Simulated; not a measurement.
Two members of one family (GaAs nanocrystals, H-capped) that differ in charge, which shifts all levels, computed with an electronic-structure code in the gas phase. The structures are stationary points that may keep the symmetry of their start.

First: Ga8As8H22, cut from wurtzite (singlet, charge 0, PBE-D4/def2-SVP geometry).

Cartesian coordinates in Å:
```
Ga 2.080 -2.073 -3.737
As 1.250 0.295 -4.178
As 1.042 -2.239 -1.463
Ga 2.071 -0.707 0.184
Ga -0.126 1.628 -2.573
As 1.187 1.538 -0.474
As 1.091 -1.082 2.424
Ga 2.182 0.293 4.212
Ga -0.076 2.772 1.266
As 1.347 2.523 3.305
Ga -1.418 -2.185 -1.609
As -2.039 0.180 -2.002
As -2.119 -2.509 0.775
Ga -1.364 -0.939 2.575
Ga -3.618 1.157 -0.297
As -1.992 1.259 1.625
H 3.647 -1.963 -3.605
H 1.295 -2.995 -4.748
H 2.416 1.193 -4.579
H 0.510 0.351 -5.512
H 1.367 -3.639 -0.944
H 3.648 -0.739 0.173
H -0.471 3.077 -3.086
H 2.421 2.396 -0.745
H 1.415 -2.540 2.748
H 3.746 0.302 4.004
H 1.429 0.079 5.581
H -0.419 4.267 0.912
H 2.517 3.486 3.122
H 0.640 3.305 4.408
H -2.081 -3.245 -2.569
H -2.840 0.109 -3.301
H -1.705 -3.919 1.189
H -3.629 -2.709 0.854
H -1.997 -1.297 3.974
H -3.974 2.630 -0.732
H -4.670 0.026 0.053
H -2.762 1.916 2.770
```

```
            level  HOMO (eV)  LUMO (eV)  gap (eV)
  PBE-D4/def2-SVP      -5.94      -2.04      3.90
 PBE-D4/def2-TZVP      -5.98      -2.12      3.85
 PBE0-D4/def2-SVP      -6.91      -1.35      5.57
PBE0-D4/def2-TZVP      -6.92      -1.42      5.50
```

Second: Ga8As9H24⁺, cut from zinc blende (singlet, charge 1, PBE-D4/def2-SVP geometry).

```xyz
41

Ga   -3.297    3.422    2.030
Ga   -2.745   -1.280    1.523
Ga    2.005    0.073   -4.059
Ga    0.044   -2.894   -1.418
Ga   -0.694    1.072   -0.850
Ga    0.373    0.745    3.110
Ga    2.989   -0.402    0.227
Ga    1.057   -3.317    2.533
As   -2.409    2.762   -0.294
As    0.232    1.569   -3.122
As   -1.613   -1.180   -0.768
As   -1.538    2.334    3.484
As   -0.633   -1.471    2.846
As    0.931   -2.132   -3.669
As    3.620    0.115   -2.170
As    1.849   -2.576    0.217
As    1.154    1.181    0.752
H    -3.039    4.971    2.066
H    -4.620    2.594    2.169
H    -3.607   -2.590    1.571
H    -3.286    0.207    1.666
H     2.517    0.435   -5.494
H    -0.522   -4.347   -1.609
H     1.555    1.028    4.107
H     4.274   -0.233    1.113
H     0.276   -4.656    2.269
H     2.268   -3.047    3.500
H    -3.558    2.413   -1.233
H    -1.926    4.001   -1.044
H    -0.906    1.658   -4.132
H     0.709    3.015   -3.210
H    -2.662   -1.143   -1.879
H    -2.320    1.662    4.608
H    -0.939    3.459    4.324
H    -1.143   -1.692    4.270
H    -0.123   -2.290   -4.761
H     1.927   -3.154   -4.208
H     4.763   -0.800   -2.598
H     4.375    1.437   -2.268
H     2.938   -3.544   -0.240
H     1.723    2.594    0.641
```

Question: Estimate how these quantities change from the first to the second (second minus first).

Answer: 
| level | Δ HOMO (eV) | Δ LUMO (eV) | Δ gap (eV) |
| --- | --- | --- | --- |
| PBE-D4/def2-SVP | -2.71 | -3.03 | -0.31 |
| PBE-D4/def2-TZVP | -2.71 | -2.98 | -0.27 |
| PBE0-D4/def2-SVP | -2.73 | -3.01 | -0.28 |
| PBE0-D4/def2-TZVP | -2.73 | -2.96 | -0.23 |

Wall-clock times with 38 to 41 atoms in the input: PBE-D4/def2-SVP single point (5 runs), 3.3 to 12 s each; PBE-D4/def2-TZVP single point (5 runs), 5.5 to 14 s each; PBE0-D4/def2-SVP single point (5 runs), 5 to 30 s each; PBE0-D4/def2-TZVP single point (5 runs), 8 to 26 s each; PBE-D4/def2-SVP relaxation (2 runs), 30 to 63 s each. They ran on one NVIDIA H100 GPU, with 4 to 11 threads of AMD EPYC 7R13. Launch command of the longest: `dft run in.yaml --threads 11 --pin off --events-out ev --progress --plain --max-ram 166912MiB --backend cuda --devices 0, --max-vram 75GiB`. This isn't a like-for-like benchmark. The hosts and some GPUs were shared with other jobs. The program was a development build.
